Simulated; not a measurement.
Task: Coulomb parameter of the 5f shell of the actinium ion Ac+ in the model configuration [Rn] 5f1 7s1, as a second difference U = [E(n + 0.25) + E(n - 0.25) - 2 E(n)] / (0.25)^2 with all orbitals relaxed. "Bare": the charge of the atom changes with n. "Screened": the 7s shell takes up the change at fixed total charge, which measures U(5f,5f) + U(7s,7s) - 2 U(5f,7s). Calculated with a radial shooting solver on a logarithmic mesh with Libxc functionals: scalar-relativistic Kohn-Sham, PBE, spin-unpolarised, spherical densities, finite nucleus; Fermi nuclear charge, rms radius 5.6697 fm. Estimate both.

Result: U(bare) = 7.611 eV, U(screened by 7s) = 1.310 eV, against the Slater integral F0(5f,5f) = 11.450 eV with frozen orbitals.

Time and hardware: 5 timed runs behind this took 0.23 to 0.28 s of wall time each (median 0.25 s), on one thread (processor not recorded).
